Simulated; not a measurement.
Reaction (ligand exchange at the Si–N bond): `CN[SiH](C)F` + `BO` → `BO[SiH](C)F` + CH₃NH₂

Gas-phase electronic energies from the program, PBE0-D4/def2-TZVP geometries. CBS: MP2 limit from def2 TZ/QZ plus the TZ coupled-cluster correction, frozen cores. This one scheme is used for every species. Functionals use def2-TZVPP. B3LYP here is the variant with VWN-RPA as its local correlation; programs differ in this. One conformer a species, not always the lowest.

```json
{"level": "B3LYP-D4", "ΔE (kJ/mol)": "-33.6"}
{"level": "CCSD/def2-TZVPP", "ΔE (kJ/mol)": "-36.9"}
```

**Question.** What does CCSD(T)/CBS give? (Estimate.)

**Answer.** Computed: -35.0 kJ/mol. The listed levels differ from it by 1.4, -1.9 kJ/mol.

Largest T1 diagnostic among the species: 0.014.

From PBE to PBE0 (25 % exact exchange), in def2-TZVPP and without D4, ΔE moves by −3.4 kJ/mol. In def2-TZVPP, CCSD(T) changes the Hartree–Fock value by +15.9 kJ/mol (the triples alone add +2.2 kJ/mol) and MP2 changes it by +17.3 kJ/mol. The D4 term adds +4.0 kJ/mol with B3LYP and +2.3 kJ/mol with PBE0; it sums over pairs of atoms, weighted by their polarisabilities, and B3LYP, whose exchange is more repulsive, gets the larger term.

CCSD(T)/CBS has its own doubt, a few kJ/mol and more with outer-core shells, so smaller differences from it don't rank the levels.

Wall times of runs on species here (5 to 13 atoms): PBE0-D4/def2-TZVPP single point (4 runs), 0.65 to 3.6 s each; CCSD(T)/def2-TZVPP single point (4 runs), 2.5 s to 5.2 min each. They ran on 2 to 4 threads of Arm Neoverse V1 or Arm Neoverse V2 (where recorded). Some hosts were shared, and the program was a development build.
